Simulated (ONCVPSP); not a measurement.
## Configuration tests for Cr (ONCV)

ONCVPSP 4.0.1 input, shortened (lines: element, Z, core and valence counts, functional; n l f; lmax; l rc ep ncon nbas qcut; lloc lpopt rc5 dvloc0; l nproj debl; icmod fcfact rcfact), PBEsol, scalar-relativistic:

```
  Cr 24.00    3    4  -116133      upf
    1    0    2.00
    2    0    2.00
    2    1    6.00
    3    0    2.00
    3    1    6.00
    3    2    5.00
    4    0    1.00
    2
    0    1.70    0.00    4    9    6.40
    1    1.30    0.00    3    7    8.70
    2    1.05    0.00    4    9    8.90
    4    5    1.00    0.00
    0    2    0.90
    1    3    1.90
    2    1    1.00
    3    5.50    1.45
```

Energies are relative to the spin-unpolarised reference configuration 3s2 3p6 3d5 4s1; without spin polarisation the order of configurations can differ from experiment. Not all tests gave a result: 1 of 4 tests not solved or not reliable.

```json
{"valence configuration": "3s2 3p6 3d5 4s0", "charge": "+1", "ΔE all-electron (eV)": "6.874", "error AE − PS (meV)": "+0.5"}
{"valence configuration": "3s2 3p6 3d4 4s0", "charge": "+2", "ΔE all-electron (eV)": "22.888", "error AE − PS (meV)": "-1.6"}
{"valence configuration": "3s1 3p6 3d5 4s1", "charge": "+1", "ΔE all-electron (eV)": "80.041", "error AE − PS (meV)": "-283"}
```

Levels in the configuration 3s1 3p6 3d5 4s1:

```tsv
level	all-electron (eV)	pseudo (eV)
3s	-87.189	-87.766
3p	-58.556	-58.716
3d	-14.949	-15.007
4s	-11.556	-11.566
```

The ONCVPSP run behind this took 3 s (wall time) on one thread (processor not recorded).
